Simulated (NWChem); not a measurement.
Species: C3H6O2; SMILES CC1OCO1

```xyz
11

C      0.2690    -1.7477     0.0000
C     -0.4432    -0.4274     0.0000
O     -0.0355     0.4661    -1.0245
C      0.2688     1.3832     0.0000
O     -0.0355     0.4661     1.0245
H      1.3565    -1.5900     0.0000
H     -0.0140    -2.3251     0.8927
H     -0.0140    -2.3251    -0.8927
H     -1.5459    -0.5668     0.0000
H      1.3266     1.7130     0.0000
H     -0.3981     2.2708     0.0000
```
Atoms are numbered in this order, from 1.

Level: PBE0/def2-SVP (NWChem), optimised geometry, unscaled harmonic frequencies. 

### Question
List the harmonic frequencies with IR intensities, and the thermochemistry.

### Answer
```json
[
 {"frequency (cm⁻¹)": "142", "IR intensity (km/mol)": "6.9"},
 {"frequency (cm⁻¹)": "227", "IR intensity (km/mol)": "0.7"},
 {"frequency (cm⁻¹)": "349", "IR intensity (km/mol)": "2.4"},
 {"frequency (cm⁻¹)": "494", "IR intensity (km/mol)": "9.0"},
 {"frequency (cm⁻¹)": "818", "IR intensity (km/mol)": "2.6"},
 {"frequency (cm⁻¹)": "907", "IR intensity (km/mol)": "29.0"},
 {"frequency (cm⁻¹)": "959", "IR intensity (km/mol)": "11.7"},
 {"frequency (cm⁻¹)": "1049", "IR intensity (km/mol)": "27.3"},
 {"frequency (cm⁻¹)": "1088", "IR intensity (km/mol)": "34.4"},
 {"frequency (cm⁻¹)": "1108", "IR intensity (km/mol)": "0.8"},
 {"frequency (cm⁻¹)": "1127", "IR intensity (km/mol)": "38.7"},
 {"frequency (cm⁻¹)": "1157", "IR intensity (km/mol)": "233.3"},
 {"frequency (cm⁻¹)": "1174", "IR intensity (km/mol)": "22.6"},
 {"frequency (cm⁻¹)": "1199", "IR intensity (km/mol)": "35.5"},
 {"frequency (cm⁻¹)": "1289", "IR intensity (km/mol)": "8.1"},
 {"frequency (cm⁻¹)": "1374", "IR intensity (km/mol)": "3.7"},
 {"frequency (cm⁻¹)": "1419", "IR intensity (km/mol)": "34.0"},
 {"frequency (cm⁻¹)": "1426", "IR intensity (km/mol)": "65.5"},
 {"frequency (cm⁻¹)": "1458", "IR intensity (km/mol)": "0.2"},
 {"frequency (cm⁻¹)": "1462", "IR intensity (km/mol)": "44.4"},
 {"frequency (cm⁻¹)": "1558", "IR intensity (km/mol)": "2.2"},
 {"frequency (cm⁻¹)": "2988", "IR intensity (km/mol)": "154.2"},
 {"frequency (cm⁻¹)": "3002", "IR intensity (km/mol)": "72.3"},
 {"frequency (cm⁻¹)": "3051", "IR intensity (km/mol)": "71.6"},
 {"frequency (cm⁻¹)": "3068", "IR intensity (km/mol)": "2.8"},
 {"frequency (cm⁻¹)": "3172", "IR intensity (km/mol)": "5.3"},
 {"frequency (cm⁻¹)": "3183", "IR intensity (km/mol)": "9.1"}
]
```

The zero-point energy is 57.5 kcal/mol, the thermal correction to the enthalpy at 298.15 K (with zero-point energy) is 61.2 kcal/mol and the heat capacity Cv is 16.6 cal/(mol K). The entropy at 298.15 K and 1 atm (symmetry number 1) is 71.0 cal/(mol K) and the dipole moment comes out as 0.35 D.

Rigid rotor and harmonic oscillator.
